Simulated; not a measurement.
Basis sets compared for C₆H₉Cl₃MnN₃⁻ (relaxed from a model of mer-[MnCl3(NCMe)3]-, whose bonding it doesn't keep). Charge -1, multiplicity 6. Geometry PBE-D4/def2-SVP. The program on 2 threads of AMD EPYC 7R13 on a shared host and a share (18 GiB) of an NVIDIA H100 80GB HBM3; times are rough, and most runs start from earlier orbitals.

| atom | x (Å) | y (Å) | z (Å) |
| --- | --- | --- | --- |
| C1 | 2.8030 | 0.0576 | 3.3162 |
| C2 | 1.9143 | -0.3910 | 2.2572 |
| C3 | -2.2160 | 2.7934 | -1.2082 |
| C4 | -1.7906 | 2.8400 | -2.5940 |
| C5 | 1.2754 | -3.3031 | -0.2319 |
| C6 | 0.1931 | -2.3828 | -0.5383 |
| Cl7 | 0.6710 | 1.2517 | -0.6754 |
| Cl8 | -1.6730 | -0.5066 | 2.0744 |
| Cl9 | -2.5618 | -0.4517 | -1.8053 |
| Mn10 | -1.4559 | 0.4945 | 0.0172 |
| N11 | 3.5214 | 0.4223 | 4.1687 |
| N12 | -2.5183 | 2.6566 | -0.0805 |
| N13 | 2.1573 | -4.0312 | 0.0306 |
| H14 | 1.9117 | 0.3154 | 1.3986 |
| H15 | 0.8598 | -0.4565 | 2.6057 |
| H16 | 2.2258 | -1.3901 | 1.8896 |
| H17 | -2.1581 | 1.9006 | -3.0632 |
| H18 | -0.6808 | 2.8086 | -2.5990 |
| H19 | -2.1739 | 3.7365 | -3.1184 |
| H20 | -0.4341 | -2.2030 | 0.3630 |
| H21 | -0.4647 | -2.7641 | -1.3438 |
| H22 | 0.5943 | -1.3970 | -0.8634 |

Single mean-field runs in def2-TZVP are fitted with def2-universal-jkfit. In the sextet geometry the species has come apart into loosely held pieces. Another isomer (sextet) lies 0.04 eV lower at PBE0-D4/def2-TZVP; other spin states weren't run for this one.

| level | functions | energy (Eh) | HOMO (eV) | LUMO (eV) | wall time |
| --- | --- | --- | --- | --- | --- |
| PBE-D4/def2-SVP | 256 | -2928.0216 | -1.66 | 0.62 | 3.7 s |
| PBE0-D4/def2-SVP | 256 | -2928.1961 | -3.63 | 1.88 | 3.8 s |

Task: Estimate the rows for PBE-D4/def2-TZVP (with forces), PBE0-D4/def2-TZVP.

Result: 
| level | functions | energy (Eh) | HOMO (eV) | LUMO (eV) | wall time |
| --- | --- | --- | --- | --- | --- |
| PBE-D4/def2-TZVP (with forces) | 489 | -2929.1110 | -2.10 | 0.22 | 4.9 s |
| PBE0-D4/def2-TZVP | 489 | -2929.2657 | -3.96 | 1.64 | 4.3 s |
